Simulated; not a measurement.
Ag(CO)Cl (AgCClO). The state is a singlet with charge 0. Geometry PBE-D4/def2-TZVP.

```xyz
4

Ag   -0.622   -0.072   -0.313
C     1.118    0.124    0.560
O     2.131    0.240    1.068
Cl   -2.626   -0.291   -1.315
```

In the def2 sets Ag takes a core potential; there is no spin–orbit coupling.

(1) Estimate the orbital energies around the gap (eV) with HF/def2-TZVP, PBE-D4/def2-SVP, revPBE-D4/def2-TZVP, PBE0-D4/def2-SVP, PBE0-D4/def2-TZVP.

## Answers

(1) 
```
orbital  HF/def2-TZVP  PBE-D4/def2-SVP  revPBE-D4/def2-TZVP  PBE0-D4/def2-SVP  PBE0-D4/def2-TZVP
 HOMO−9        -19.26           -12.99               -12.93            -14.99             -14.95
 HOMO−8        -19.26           -12.99               -12.93            -14.99             -14.95
 HOMO−7        -15.80            -9.74                -9.70            -11.44             -11.47
 HOMO−6        -15.80            -9.74                -9.70            -11.44             -11.47
 HOMO−5        -15.60            -9.03                -9.02            -10.90             -10.95
 HOMO−4        -15.60            -9.03                -9.02            -10.90             -10.95
 HOMO−3        -14.25            -8.93                -8.95            -10.43             -10.50
 HOMO−2        -10.95            -7.17                -7.18             -8.27              -8.38
 HOMO−1        -10.51            -6.42                -6.53             -7.53              -7.73
   HOMO        -10.51            -6.42                -6.53             -7.53              -7.73
   LUMO          0.80            -3.50                -3.49             -2.65              -2.69
 LUMO+1          0.80            -3.50                -3.49             -2.65              -2.69
 LUMO+2          1.82            -0.82                -0.90              0.02              -0.12
 LUMO+3          3.20             0.09                 0.05              0.79               0.73
 LUMO+4          3.20             0.09                 0.05              0.79               0.73
 LUMO+5          3.38             0.71                 0.42              1.31               1.03
```

Run times: 5 timed runs behind this (inputs of 4 atoms) took 0.6 to 1.1 s of wall time each (median 0.85 s), on 4 threads of Arm Neoverse V1. Among them: PBE-D4/def2-SVP single point, 0.6 s; PBE0-D4/def2-SVP single point, 0.85 s; revPBE-D4/def2-TZVP single point, 1 s; PBE0-D4/def2-TZVP single point, 1.1 s. Launch command: `dft run in.yaml --threads 4 --pin off --events-out ev --progress --plain --max-ram 3916MiB`. The times give a sense of scale, and aren't a controlled comparison. The hosts were shared, so the times are rough. The program was a development build.
